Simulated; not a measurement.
The same path of C$_{2}$H$_{8}$Sn (11 atoms, charge 0, multiplicity 1) was run twice with different band settings. Lost on the way: Sn1–H2, Sn1–C3. Made: H2–C3.

These are results of RKS PBE0-D4/def2-SVP, not measurements.

Relaxed end points:

```xyz
11
Properties=species:S:1:pos:R:3
Sn 0.097 -0.075 0.305
H -0.454 -0.306 1.918
C 2.241 0.124 0.291
H 2.714 -0.784 0.691
H 2.595 0.285 -0.737
H 2.545 0.982 0.908
C -0.806 1.697 -0.521
H -1.895 1.569 -0.605
H -0.601 2.562 0.126
H -0.395 1.897 -1.521
H -0.360 -1.445 -0.630
```

```xyz
11
Properties=species:S:1:pos:R:3
Sn -1.000 -0.407 0.318
H 1.440 0.074 1.536
C 2.164 0.073 0.704
H 3.027 -0.533 1.006
H 1.736 -0.362 -0.213
H 2.473 1.107 0.500
C -0.925 1.650 -0.477
H -1.712 1.749 -1.245
H -1.103 2.402 0.305
H 0.038 1.852 -0.970
H -0.455 -1.099 -1.239
```

Common settings: spring 5.0 eV/Å²; optimiser quadratic models (default); start path through a guess of the saddle point; force threshold 0.03 eV/Å; iteration limit 60; end points relaxed.

| run | movable images | climbing image |
| --- | --- | --- |
| 1 | 7 | yes |
| 2 | 1 | no |

Problem. What does each run give, and how far can it be trusted?

Solution. Run 1: converged after 19 iterations, highest image 2.374 eV above the first end. Neighbouring images differ by up to 1.5 eV, so the band resolves the path poorly. A vibrational analysis at the climbing image gives one clearly imaginary mode, 1148i cm⁻¹: a first-order saddle point.
Run 2: converged after 22 iterations, highest image 0.399 eV above the first end. No image climbed, so the highest image needn't sit at the top of the path. A band with more images between the same ends climbed to 2.37 eV, so this one has probably stepped over the top. So few images can step over the top or miss a turn of the path.
The orbitals stay closed-shell, which can raise the energy where a bond breaks towards radicals; this wasn't checked here.

Wall-clock times: PBE0-D4/def2-SVP relaxation (2 runs, 11 atoms), 18 to 65 s each; PBE0-D4/def2-SVP vibrational analysis, 1.7 min; PBE0-D4/def2-SVP path search (2 runs, 11 atoms), 53 s to 4.8 min each. They ran on 2 threads of Arm Neoverse V2. Launch command: `dft run input.yaml --threads 2 --pin off --max-ram 3072MiB --backend cpu --events-out ev --progress --plain --runs-dir out`. Each time covers all that its run computed. The hosts were shared, and the program was a development build.
